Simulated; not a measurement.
Species: U72+. Configuration: [Ar] 3d2. All-electron calculation, scalar-relativistic Kohn-Sham, SCAN, spin-polarised, spherical densities, finite nucleus; open shells are filled with parallel spins first (spin-orbit coupling, left out, can overturn this in heavy ions); meta-GGA in the generalised Kohn-Sham scheme; Fermi nuclear charge, rms radius 5.8571 fm. Program: a radial shooting solver on a logarithmic mesh with Libxc functionals.

Unscreened Slater integrals over Kohn-Sham orbitals (eV). They are taken over the spin-up orbitals.

integral    value
F0(3d,3d)  192.95
F2(3d,3d)  99.995
F4(3d,3d)  64.756
F0(3d,3p)  179.37
F2(3d,3p)  85.959
G1(3d,3p)  90.956
G3(3d,3p)  61.215
F0(3d,3s)  180.69
G2(3d,3s)  74.151
F0(3d,2p)  243.62
F2(3d,2p)  74.486
G1(3d,2p)  70.715
G3(3d,2p)  40.713
F0(3p,3p)  171.78
F2(3p,3p)  85.428
F0(3p,3s)  172.49
G1(3p,3s)  112.27
F0(3p,2p)  227.89
F2(3p,2p)  58.703
G0(3p,2p)  23.849
G2(3p,2p)  26.332
F0(3s,3s)  173.63
F0(3s,2p)  226.57
G1(3s,2p)  24.067
F0(2p,2p)  468.59
F2(2p,2p)  220.10

Derived for the open shells (J is the average intra-shell exchange parameter used in DFT+U). 3d: Racah B = F2/49 - 5 F4/441 = 1.307 eV, C = 35 F4/441 = 5.139 eV, C/B = 3.93, F4/F2 = 0.648, J = (F2 + F4)/14 = 11.77 eV.

The run behind this took 0.16 s on one thread (processor not recorded).
